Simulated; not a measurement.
Species: Tb23+. Configuration: [Kr] 4d6.

Calculated with a radial shooting solver on a logarithmic mesh with Libxc functionals: scalar-relativistic Kohn-Sham, r2SCAN, spin-polarised, spherical densities, finite nucleus; open shells are filled with parallel spins first (spin-orbit coupling, left out, can overturn this in heavy ions); meta-GGA in the generalised Kohn-Sham scheme; Fermi nuclear charge, rms radius 5.06 fm.

Energy parts (eV):
total: -312485.96
kinetic: 336797.96
electron-nucleus: -733599.24
Hartree: 90584.82
exchange-correlation: -6269.50

Orbitals (lengths in bohr, moments of r in powers of bohr; <r^-3> diverges for s and p1/2; r(90%) holds 90 % of the orbital's charge):
orbital  occ.  eigenvalue (eV)  r(90%)      <r^4>  <r^-3>
1s up       1        -52623.13  0.0389  1.065e-06       -
1s down     1        -52623.13  0.0389  1.065e-06       -
2s up       1        -9328.459   0.142  0.0001682       -
2s down     1        -9323.834   0.142  0.0001681       -
2p up       3        -8363.163   0.132  0.0001264   12100
2p down     3        -8359.602   0.132  0.0001263   12110
3s up       1        -2609.340   0.349   0.006311       -
3s down     1        -2608.386   0.348   0.006286       -
3p up       3        -2310.305   0.354   0.006598    2594
3p down     3        -2308.881   0.353   0.006566    2592
3d up       5        -1923.679   0.334   0.005184   347.5
3d down     5        -1920.447   0.334   0.005167   347.0
4s up       1        -1015.046   0.724     0.1194       -
4s down     1        -1004.207   0.725     0.1203       -
4p up       3        -908.6388   0.756     0.1412   690.4
4p down     3        -897.9061   0.758     0.1426   687.3
4d up       5        -763.6070   0.791     0.1660   86.37
4d down     1        -752.8997   0.794     0.1681   86.29
4f up       0        -606.2890   0.802     0.1696   18.06
4f down     0        -596.9937   0.803     0.1709   18.29
5s up       0        -515.9350    1.30      1.262       -
5s down     0        -509.8895    1.31      1.301       -
5p up       0        -472.0446    1.37      1.549   253.6
5p down     0        -466.4762    1.38      1.604   249.2
5d up       0        -411.7584    1.46      2.026   31.78
5d down     0        -406.9223    1.48      2.110   31.18

The highest occupied level is 4d down at -752.90 eV. The density falls to 0.001 e/bohr^3 at r = 1.41 bohr. Summed over all electrons, <r^2> = 5.620 bohr^2, which gives a Langevin (diamagnetic) susceptibility term of -4.45 x 10^-6 cm^3/mol. The spin density at the nucleus is -8.67 e/bohr^3 (1s -0.49, 2s -21.71, 3s 7.15, 4s 6.38). The electron density at the nucleus is 7.201e+05 e/bohr^3 (large components only). Spin moment in Bohr magnetons: 4. For comparison, the ionisation energy in NIST's Atomic Spectra Database is 772 eV (theoretical). In exact Kohn-Sham theory the highest level is minus the ionisation energy, but local and semilocal functionals leave it too shallow, through self-interaction and a potential that decays too fast; potentials with the right tail come closer.

Cost: the run behind this took 0.21 s on one thread (processor not recorded).
